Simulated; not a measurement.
Problem. Pa84+, 7 electrons, occupied as [He] 2s2 2p3. Method: Dirac Kohn-Sham, relativistic LDA (MacDonald-Vosko exchange, VWN5 correlation), spin-unpolarised, spherical densities, finite nucleus; open shells fill j = l - 1/2 first; Fermi nuclear charge, rms radius 5.6995 fm; computed with a radial shooting solver on a logarithmic mesh with Libxc functionals. Some entries of the table are withheld. Estimate them.

orbital  occ.  eigenvalue (hartree)  <1/r> (bohr^-1)
1s1/2       2             -4482.170              (1)
2s1/2       2             -1101.490            31.04
2p1/2       2                   (2)              (3)
2p3/2       1                   (4)              (5)
3s1/2       0             -462.2123            12.61
3p1/2       0                   (6)              (7)
3p3/2       0                   (8)              (9)

Solution. 
(1) 1s1/2 <1/r> (bohr^-1): 119.6
(2) 2p1/2 eigenvalue (hartree): -1085.282
(3) 2p1/2 <1/r> (bohr^-1): 30.90
(4) 2p3/2 eigenvalue (hartree): -945.2370
(5) 2p3/2 <1/r> (bohr^-1): 23.12
(6) 3p1/2 eigenvalue (hartree): -456.9730
(7) 3p1/2 <1/r> (bohr^-1): 12.54
(8) 3p3/2 eigenvalue (hartree): -416.4946
(9) 3p3/2 <1/r> (bohr^-1): 10.29

Cost: the run behind this needed 0.03 s of wall time on one thread (processor not recorded).
